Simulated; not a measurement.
Saddle point of CH$_{7}$BO$_{2}$, singlet (CH₅BO ([BH2][O][CH3]) + H₂O → BH₃O ([BH2][OH]) + CH₄O ([CH3][OH]) (still joined by a long B–O bond); bonds formed: B1–O7, O2–H6; bonds broken: H6–O7; bonds weakened to dative contacts: B1–O2), PBE0-D4/def2-TZVP structure:

B1  (0.101, 1.040, 0.332)
O2  (0.225, -0.498, 0.412)
C3  (-0.852, -1.298, -0.037)
H4  (-0.932, 1.380, -0.180)
H5  (0.430, 1.571, 1.360)
H6  (1.070, -0.097, -0.399)
O7  (1.272, 1.045, -0.715)
H8  (-1.231, -0.950, -1.003)
H9  (-0.506, -2.329, -0.126)
H10  (-1.662, -1.257, 0.693)
H11  (2.084, 1.394, -0.338)
(Å)

Energies are electronic, without zero-point energy. Barriers and step energies count from the start structure reached by relaxing down the imaginary mode; all methods use the PBE0-D4 structures, on which another method's saddle can fall below an end. Computed with an electronic-structure code (basis: def2-TZVPP, with def2-QZVPP for the basis limit); correlated methods freeze the cores. B3LYP uses VWN-RPA correlation. Extrapolation: Hartree–Fock as exp(−7.88 √X), correlation as X^−2.97.

```tsv
method	barrier (kcal/mol)	step energy (kcal/mol)
SPW92	1.84	-4.09
PBE-D4	?	-0.50
BLYP-D4	15.05	1.35
r2SCAN-D4	?	-0.88
B97M-V	16.32	0.02
PBE0-D4	?	-1.08
B3LYP-D4	15.61	0.61
r2SCAN0-D4	13.00	-1.27
BHLYP-D4	17.91	0.14
CAM-B3LYP-D4	14.18	-0.41
wB97X-V	13.99	-0.75
wB97M-V	14.30	-0.64
B2PLYP	15.25	0.13
PBE-QIDH	12.59	-1.52
RPA on PBE	13.96	-0.64
HF	27.18	2.39
MP2	12.58	-1.09
CCSD	16.14	-0.51
CCSD(T)	14.33	-0.80
```

Task: Fill in the withheld barriers. (To be estimated.)

Result: By the calculation: PBE0-D4 11.89; r2SCAN-D4 12.06; PBE-D4 10.41 kcal/mol. Each is the energy of the saddle less that of the start structure, by the same method.

For comparison, the barrier by CCSD(T) at an estimated basis limit (MP2 extrapolated from triple and quadruple zeta, plus CCSD(T) − MP2 in triple zeta) is 15.01 kcal/mol.

The T1 diagnostic stays at or below 0.013.

Labels in which every atom is bracketed show which atoms are joined, not bond orders.

For scale, one of the runs: CCSD(T)/def2-TZVPP, 222 basis functions, launched by `dft run in.yaml --threads 4 --pin off --events-out ev --progress --plain --max-ram 9574MiB`. Time: 70 s of wall clock on 4 CPU threads of an Arm Neoverse V1; the host was shared. Peak host memory: 3.7 GiB.
